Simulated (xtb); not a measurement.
C6H7, charge +1, singlet, geometry from GFN2-xTB (a state made from the parent by changing its charge). Base run: GFN0-xTB (xtb).

Here is a job for xtb.
```
$ xtb mol.xyz --gfn 0 --chrg 1 --json

# file mol.xyz
13

C     -0.78987311    -1.14159049     0.06111148
C      0.56046502    -1.29367047     0.22561054
C      1.40035903    -0.17551598     0.17286881
C      0.89539825     1.11119779    -0.04588995
C     -0.45024024     1.29702185    -0.21419859
C     -1.37617678     0.17248506    -0.16988361
H     -1.45061302    -1.99634301     0.09942031
H      0.98628658    -2.27117768     0.39633386
H      2.46545691    -0.30901153     0.30435096
H      1.57421795     1.95025323    -0.08024965
H     -0.85430503     2.28523317    -0.38395338
H     -2.16951941     0.36691078     0.57358255
H     -1.99111696     0.15456846    -1.08719675
```

Each row names what was changed in the base input (with any setting that the change needs).

```json
[
 {"change": "base", "ΔE vs base (kcal/mol)": "0.000", "HOMO-LUMO gap (eV)": "2.47"},
 {"change": "etemp = 5000", "ΔE vs base (kcal/mol)": "-2.62", "HOMO-LUMO gap (eV)": "2.47"},
 {"change": "file = coord", "ΔE vs base (kcal/mol)": "0.000", "HOMO-LUMO gap (eV)": "2.47"},
 {"change": "acc = 0.0001", "ΔE vs base (kcal/mol)": "0.000", "HOMO-LUMO gap (eV)": "2.47"},
 {"change": "acc = 1000", "ΔE vs base (kcal/mol)": "0.000", "HOMO-LUMO gap (eV)": "2.47"},
 {"change": "etemp = 3000", "ΔE vs base (kcal/mol)": "-0.209", "HOMO-LUMO gap (eV)": "2.47"}
]
```
